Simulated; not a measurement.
Calculated with an electronic-structure code (gas phase, PBE0-D4/def2-TZVP geometries, no zero-point term in ΔE). CBS: MP2 limit from def2 TZ/QZ plus the TZ coupled-cluster correction, frozen cores. This one scheme is used for every species. For Br, Ge outer-core shells are correlated without core-valence functions, which leaves a few kJ/mol of doubt a bond. Scalar relativity is left out up to krypton. Each species was taken in one conformer, which may not be the lowest.

Consider the ligand exchange at a Ge–Br bond: `[F][Ge]([F])([F])[Br]` + CH₃OH → `C[O][Ge]([F])([F])[F]` + HBr.

| species | HF/def2-TZVPP energy (Eh) |
| --- | --- |
| `[F][Ge]([F])([F])[Br]` | -4946.40795 |
| CH₃OH | -115.09501 |
| `C[O][Ge]([F])([F])[F]` | -2488.49171 |
| HBr | -2573.00153 |

(1) Work out ΔE.

Largest T1 diagnostic among the species: 0.012.

Results:

(1) ΔE = (-2488.49171) + (-2573.00153) − (-4946.40795) − (-115.09501) = 0.00972 Eh = +25.5 kJ/mol. CCSD(T)/CBS gives +27.4 kJ/mol.

From BLYP to BHLYP (50 % exact exchange), in def2-TZVPP and without D4, ΔE moves by −3.5 kJ/mol. At CCSD(T), def2-SVP lies −13.4 kJ/mol from the extrapolated value and def2-TZVPP −5.0 kJ/mol.

Wall-clock times of runs on species here (2 to 9 atoms): PBE0-D4/def2-TZVPP single point (4 runs), 0.5 to 24 s each; PBE0-D4/def2-TZVP vibrational analysis (3 runs), 3.5 to 55 s each. They ran on 2 to 4 threads of AMD EPYC 7R13 or Arm Neoverse V1 (where recorded). Some hosts were shared, and the program was a development build.
